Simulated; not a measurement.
Values are calculated unless marked as measured or tabulated.
Sg II, 105 electrons, occupied as [Rn] 5f14 6d3 7s2 (the NIST ground configuration). Code: a radial shooting solver on a logarithmic mesh with Libxc functionals. Model: Dirac Kohn-Sham, PBE, spin-unpolarised, spherical densities, point nucleus; open shells fill j = l - 1/2 first.

Spin-orbit splittings of the eigenvalues, e(l+1/2) - e(l-1/2), with zeta = 2 splitting/(2l+1) and mean radii in bohr:

| shell | occ. | splitting (eV) | zeta (eV) | <r> j=l-1/2 | <r> j=l+1/2 |
|---|---|---|---|---|---|
| 2p | 6 | 7996 | 5331 | 0.03519 | 0.04757 |
| 3p | 6 | 1910 | 1273 | 0.1092 | 0.1313 |
| 3d | 10 | 346.7 | 138.7 | 0.1122 | 0.1184 |
| 4p | 6 | 531.8 | 354.6 | 0.2487 | 0.2898 |
| 4d | 10 | 90.26 | 36.10 | 0.2821 | 0.2934 |
| 4f | 14 | 25.90 | 7.399 | 0.2738 | 0.2791 |
| 5p | 6 | 144.9 | 96.61 | 0.5179 | 0.6019 |
| 5d | 10 | 20.96 | 8.385 | 0.6471 | 0.6742 |
| 5f | 14 | 3.695 | 1.056 | 0.8532 | 0.8773 |
| 6p | 6 | 25.19 | 16.79 | 1.182 | 1.442 |
| 6d | 3 | 1.552 | 0.6206 | 2.098 | 2.256 |

Cost: the run behind this took 0.23 s (wall time) on one thread (processor not recorded).
